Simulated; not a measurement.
`N[SiH]1N=C1Cl`. The species carries charge 0 and has multiplicity 1.

Z-matrix (Å, degrees):
```
Si
N 1 1.775
C 1 1.766 2 42.3
N 1 1.683 2 121.5 3 -108.7
H 1 1.472 2 120.2 3 108.2
Cl 3 1.726 1 162.8 2 -171.9
H 4 1.006 1 124.1 2 34.8
H 4 1.005 1 122.3 2 -143.4
```

Q: What are the harmonic wavenumbers in cm⁻¹ at PBE0-D4/def2-TZVP (finite differences of forces, unscaled)? (Estimate.)

A: Computed: 126, 205, 273, 285, 347, 404, 459, 636, 706, 760, 904, 932, 1125, 1572, 1578, 2292, 3627, 3729.

Q: Is this a minimum?

A: Yes, all 18 modes are real.

Q: Give the ideal-gas thermochemistry at 298.15 K and 1 bar (rigid rotor, harmonic oscillator; point group C1, symmetry number 1).

A: Zero-point energy 119.4 kJ/mol; H(298) − E = 138.6 kJ/mol; entropy 331.7 J/(mol·K), of which translation 167.1, rotation 113.0, vibration 51.6; G(298) − E = 39.7 kJ/mol.

Q: And at 400, 500, 600, 800 and 1000 K?

A: 
| T (K) | H − E (kJ/mol) | S (J/mol/K) | G − E (kJ/mol) |
| --- | --- | --- | --- |
| 400 | 149.3 | 362.6 | 4.3 |
| 500 | 161.1 | 388.9 | -33.3 |
| 600 | 173.9 | 412.1 | -73.4 |
| 800 | 201.4 | 451.7 | -159.9 |
| 1000 | 231.0 | 484.6 | -253.6 |

Wall-clock times of runs on this molecule (8 atoms): PBE0-D4/def2-TZVP relaxation, 38 s; PBE0-D4/def2-TZVP vibrational analysis, 2.5 min. They ran on 2 threads of AMD EPYC 7R32. The hosts were shared with other jobs. The program was a development build.
